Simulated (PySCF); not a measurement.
C₆H₂₁BN₃P.
SMILES with atom numbers: `[BH3-:1][P+:2]([N:3]([CH3:4])[CH3:5])([N:6]([CH3:7])[CH3:8])[N:9]([CH3:10])[CH3:11]` (hydrogens: H12, H13, H14 on B1; H15, H16, H17 on C4; H18, H19, H20 on C5; H21, H22, H23 on C7; H24, H25, H26 on C8; H27, H28, H29 on C10; H30, H31, H32 on C11)

Method: PBE0-D3(BJ)/def2-SVP geometry optimisation, gas phase (PySCF).

Give the optimised bond lengths and angles.

```csv
bond,length (pm)
B1–P2,190.0
"P2–N3, P2–N9",168.6
N3–C4 and 5 like bonds,144.5
P2–N6,170.6
"B1–H12, B1–H13, B1–H14",122.4
C4–H15 and 11 like bonds,110.1
C4–H16 and 5 like bonds,110.7
```

Bonds in one row agree within 1 pm and their mean is given. A selection of angles:
```csv
angle,degrees
B1–P2–N3,113.0
B1–P2–N6,115.6
N3–P2–N6,101.0
N3–P2–N9,112.5
P2–N3–C4,122.9
P2–N3–C5,120.4
C4–N3–C5,115.2
P2–N6–C7,117.3
C7–N6–C8,112.6
```

Dihedral angles: B1–P2–N3–C4 174° (antiperiplanar); B1–P2–N6–C7 69° (synclinal); B1–P2–N9–C10 -174° (antiperiplanar). The mirror-image conformer, all signs reversed, is as good.

B1 (four-coordinate boron) is distorted tetrahedral (angles from 102.9° to 113.3°). The N–P distances run from 1.685 Å (P2–N3, drawn single) to 1.706 Å (P2–N6, drawn single), a spread of 0.021 Å. P2 (phosphorus bonded to B and 3 N) is distorted tetrahedral (angles from 100.6° to 115.6°). N3 (nitrogen bonded to 2 C and P) is almost planar (angles 122.9°, 120.4° and 115.2°, sum 358.5°, 0.11 Å off the plane of its three neighbours). Of the pairs four or more bonds apart, N9···H22 is among the closest relative to their van der Waals radii: 2.46 Å, 89 % of the sum of Bondi's values.

Point group: near Cs, missed by 0.08 Å at most; the miss may be what the optimiser left on a soft mode. Not checked by PBE0-D3(BJ)/def2-SVP frequencies. One conformer, not necessarily the lowest.

The PBE0-D3(BJ)/def2-SVP geometry optimisation behind this (32 atoms in its input) took 8.8 min on one thread of Arm Neoverse V1, with a peak memory of 1.7 GiB. The host was shared with other jobs.
